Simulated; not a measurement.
Reaction (ligand exchange at a B–N bond): `CB(N)Br` + HCl → `CB(Cl)Br` + NH₃

Calculated with an electronic-structure code (gas phase, PBE0-D4/def2-TZVP geometries, no zero-point term in ΔE). CCSD(T)/CBS is the MP2 limit (def2-TZVPP, def2-QZVPP) plus CCSD(T) − MP2 in def2-TZVPP, frozen cores. This one scheme is used for every species. Functionals use def2-TZVPP. B3LYP here is the variant with VWN-RPA as its local correlation; programs differ in this. HSE06 is defined as in plane-wave codes. For Br outer-core shells are correlated without core-valence functions, which leaves a few kJ/mol of doubt a bond. Scalar relativity is left out up to krypton. One conformer a species, not always the lowest.

`CB(N)Br`:

Z-matrix (Å, degrees):
```
C
B 1 1.561
H 1 1.094 2 110.5
H 1 1.093 2 112.9 3 -121.4
H 1 1.094 2 110.5 3 117.2
N 2 1.386 1 124.4 3 121.1
Br 2 1.953 1 119.0 3 -58.8
H 6 1.005 2 123.3 1 -180.0
H 6 1.006 2 122.1 1 0.0
```

HCl:

Cartesian coordinates in Å:
```
Cl -0.556 0.118 -0.292
H 0.556 -0.118 0.292
```

`CB(Cl)Br`:

```xyz
7

C    -0.748   -0.117   -0.134
B     0.766    0.043    0.162
Cl    1.755   -1.286    0.709
Br    1.615    1.746   -0.075
H    -1.120   -1.123    0.062
H    -1.323    0.601    0.458
H    -0.946    0.136   -1.181
```

NH₃:

Cartesian coordinates in Å:
```
N -0.264 0.086 0.050
H 0.300 0.819 -0.365
H 0.204 -0.203 0.900
H -0.240 -0.702 -0.585
```

```csv
level,ΔE (kJ/mol),difference from CCSD(T)/CBS
PBE-D4,40.2,-3.3
r2SCANh-D4,42.9,-0.6
HSE06-D4,43.3,-0.2
CAM-B3LYP-D4,51.4,7.9
ωB97M-V,45.9,2.4
B3LYP,47.0,3.5
r2SCANh,42.9,-0.6
r2SCAN0,44.4,0.9
CCSD/def2-SVP,51.5,8.0
SCS-MP2/def2-QZVPP,43.0,-0.5
CCSD(T)/CBS,43.5,0
```

Largest T1 diagnostic among the species: 0.010.

From BLYP to BHLYP (50 % exact exchange), in def2-TZVPP and without D4, ΔE moves by +6.4 kJ/mol. In def2-TZVPP, CCSD(T) changes the Hartree–Fock value by −5.5 kJ/mol (the triples alone add −2.2 kJ/mol) and MP2 changes it by −9.1 kJ/mol.

CCSD(T)/CBS has its own doubt, a few kJ/mol and more with outer-core shells, so smaller differences from it don't rank the levels.

Wall-clock times of runs on species here (2 to 9 atoms): PBE0-D4/def2-TZVPP single point (4 runs), 0.2 to 4.9 s each on 2 to 4 threads; r2SCANh-D4/def2-TZVPP single point (4 runs), 0.6 to 8.5 s each on 2 to 4 threads; CCSD(T)/def2-TZVPP single point (4 runs), 0.25 to 60 s each on 2 to 4 threads, plus one NVIDIA H100 GPU for one of the runs; PBE0-D4/def2-TZVP vibrational analysis (4 runs), 1.5 s to 3.1 min each on 2 to 4 threads. They ran on AMD EPYC 7B13 or AMD EPYC 7R13 (where recorded). Some hosts and some GPUs were shared with other jobs. The program was a development build.
